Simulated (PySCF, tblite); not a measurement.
Isomers of C6H7ClO2. All values are computed: GFN2-xTB (tblite) harmonic vibrations without scaling, gas phase. This tight-binding method is rough: wavenumbers can miss measured ones by several per cent, in bad cases by 10 to 20. One conformer each.

Electronic energies: PBE0/pcSseg-1 single points on the GFN2-xTB geometries (PySCF, gas phase).

| SMILES | electronic energy, lowest = 0 (kJ/mol) |
| --- | --- |
| C=CC/C=C(/Cl)C(=O)O | 0.0 |
| C=C/C(=C\OC)C(=O)Cl | 39.4 |
| C=C/C(=C/C(=O)Cl)OC | 39.2 |

Problem. How do GFN2-xTB zero-point energies change the relative energies?

Solution. 
```csv
SMILES,ZPE (kJ/mol),of it from modes above 1550 cm⁻¹,electronic (kJ/mol),"with ZPE, lowest = 0 (kJ/mol)",lowest mode (cm⁻¹),rings
C=CC/C=C(/Cl)C(=O)O,303.0,160.6,0.0,0.0,22,0
C=C/C(=C/C(=O)Cl)OC,302.8,158.1,39.2,39.0,54,0
C=C/C(=C\OC)C(=O)Cl,301.2,157.9,39.4,37.6,9,0
```

The zero-point energies span 1.8 kJ/mol, from `C=C/C(=C\OC)C(=O)Cl` to `C=CC/C=C(/Cl)C(=O)O`. The lowest isomer stays, but the order above it changes.

Problem. And how do the electronic energies of GFN2-xTB itself compare?

Solution. `C=CC/C=C(/Cl)C(=O)O` 0.0; `C=C/C(=C/C(=O)Cl)OC` 13.8; `C=C/C(=C\OC)C(=O)Cl` 19.5 kJ/mol, lowest = 0. Against the energies above, taken from the same isomer `C=CC/C=C(/Cl)C(=O)O`, the largest difference is 25.4 kJ/mol.

Wall time of the runs with 16 atoms in the input, where recorded: PBE0/pcSseg-1 NMR shielding in PySCF (3 runs), 29 to 96 s each. They ran on one thread of Arm Neoverse V1 (where recorded). The times give a sense of scale. Some hosts were shared, so the times are rough.
